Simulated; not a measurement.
Geometry optimisation, DFT PBE-D3(BJ), scalar-relativistic, plane waves, PAW.

Input:

```yaml
crystal:
  lattice:
    - [7.67918, 0.0, 0.0]
    - [0.0, 7.67918, 0.0]
    - [0.0, 0.0, 18.79802]
  atoms:
    - { symbol: H, position: [0.409392, 0.0, 0.0531971] }
    - { symbol: H, position: [0.090608, 0.0, 0.0531971] }
    - { symbol: H, position: [0.909392, 0.0, 0.0531971] }
    - { symbol: H, position: [0.590608, 0.0, 0.0531971] }
    - { symbol: H, position: [0.409392, 0.5, 0.0531971] }
    - { symbol: H, position: [0.090608, 0.5, 0.0531971] }
    - { symbol: H, position: [0.909392, 0.5, 0.0531971] }
    - { symbol: H, position: [0.590608, 0.5, 0.0531971] }
    - { symbol: Si, position: [0.25, 0.0, 0.0992392] }
    - { symbol: Si, position: [0.75, 0.0, 0.0992392] }
    - { symbol: Si, position: [0.25, 0.5, 0.0992392] }
    - { symbol: Si, position: [0.75, 0.5, 0.0992392] }
    - { symbol: Si, position: [0.25, 0.25, 0.1714542] }
    - { symbol: Si, position: [0.75, 0.25, 0.1714542] }
    - { symbol: Si, position: [0.25, 0.75, 0.1714542] }
    - { symbol: Si, position: [0.75, 0.75, 0.1714542] }
    - { symbol: Si, position: [0.0, 0.25, 0.2436693] }
    - { symbol: Si, position: [0.5, 0.25, 0.2436693] }
    - { symbol: Si, position: [0.0, 0.75, 0.2436693] }
    - { symbol: Si, position: [0.5, 0.75, 0.2436693] }
    - { symbol: Si, position: [0.0, 0.0, 0.3158843] }
    - { symbol: Si, position: [0.5, 0.0, 0.3158843] }
    - { symbol: Si, position: [0.0, 0.5, 0.3158843] }
    - { symbol: Si, position: [0.5, 0.5, 0.3158843] }
    - { symbol: Si, position: [0.25, 0.0969069, 0.3827797] }
    - { symbol: Si, position: [0.75, 0.0969069, 0.3827797] }
    - { symbol: Si, position: [0.25, 0.4030931, 0.3827797] }
    - { symbol: Si, position: [0.75, 0.4030931, 0.3827797] }
    - { symbol: F, position: [0.75, 0.0192055, 0.4680291] }
    - { symbol: F, position: [0.25, 0.4807945, 0.4680291] }
    - { symbol: F, position: [0.75, 0.4807945, 0.4680291] }
    - { symbol: Ta, position: [0.9162386, 0.6543464, 0.5441009] }
basis:
  ecutwfc: 420.0
kpoints:
  mp_grid: { grid: [2, 2, 1] }
hamiltonian:
  xc: pbe
  dispersion: d3bj
  pseudopotentials: { kind: paw, paw: { folder: soft_1 } }
scf:
  occupations: { method: fermi_dirac, width: 0.02 }
  lower_state_search: "off"
relax:
  f_tol: 0.03
  max_steps: 60
  adjacent_minimum: "off"
  constraints: [{ sites: [0, 1, 2, 3, 4, 5, 6, 7, 8, 9, 10, 11] }]
```

Command:

```bash
$ dft run input.yaml --threads 2 --pin off --max-ram 5120MiB --backend cpu --events-out ev --progress --plain --runs-dir out
```

**Question.** Where does it end, and by what steps?

**Answer.** It converged. Limits of this set-up: coarse k mesh, thin slab, slab without dipole correction. After 40 steps the energy has fallen by 8.096 eV; F30 moved furthest, 2.67 Å. Parted: Si27–F30 (1.71 → 3.65 Å), Si28–F31 (1.71 → 3.53 Å). Joined: Si23–Ta32 (4.50 → 2.76 Å), Si27–Ta32 (4.41 → 2.50 Å), Si28–Ta32 (3.81 → 2.53 Å), F30–Ta32 (3.22 → 1.85 Å).

```
step  energy less start (eV)  largest force component (eV/Å)  accepted
   0                  0.0000                           1.758       yes
   2                 -0.8109                           1.130       yes
   4                 -1.2234                           0.964       yes
   6                 -1.7308                           0.998       yes
   8                 -2.3915                           1.421       yes
  10                 -3.3325                           1.425       yes
  12                 -4.1383                           1.009       yes
  14                 -4.7057                           0.771       yes
  16                 -5.2419                           0.728       yes
  18                 -5.6910                           0.627       yes
  20                 -5.9675                           0.538       yes
  22                 -6.1782                           0.542       yes
  24                 -6.3948                           0.503       yes
  26                 -6.6118                           0.453       yes
  28                 -7.2462                           1.138       yes
  30                 -7.8447                           1.948       yes
  32                 -8.0010                           0.302       yes
  34                 -8.0827                           0.143       yes
  36                 -8.0933                           0.112       yes
  38                 -8.0939                           0.069        no
  40                 -8.0958                           0.026       yes
```

```xyz
32
Lattice="7.6792 0.0000 0.0000 0.0000 7.6792 0.0000 0.0000 0.0000 18.7980" Properties=species:S:1:pos:R:3
H 3.144 0.000 1.000
H 0.696 0.000 1.000
H 6.983 0.000 1.000
H 4.535 0.000 1.000
H 3.144 3.840 1.000
H 0.696 3.840 1.000
H 6.983 3.840 1.000
H 4.535 3.840 1.000
Si 1.920 0.000 1.865
Si 5.759 0.000 1.865
Si 1.920 3.840 1.865
Si 5.759 3.840 1.865
Si 1.945 1.920 3.153
Si 5.767 1.918 3.155
Si 1.921 5.757 3.263
Si 5.749 5.765 3.274
Si 0.020 1.810 4.433
Si 3.855 1.943 4.479
Si 0.003 5.800 4.655
Si 3.826 5.827 4.687
Si 0.139 0.076 5.998
Si 3.738 0.155 5.957
Si -0.070 3.698 5.757
Si 3.785 3.799 5.941
Si 1.938 0.541 7.487
Si 5.784 0.663 7.044
Si 1.871 2.948 7.082
Si 5.727 3.109 7.090
F 5.730 0.164 8.601
F 0.112 5.657 8.791
F 7.688 2.730 10.003
Ta 7.695 3.834 8.513
```

The run took 9.1 min on 2 threads of Arm Neoverse V1, on a shared host, peak memory 1.6 GiB.
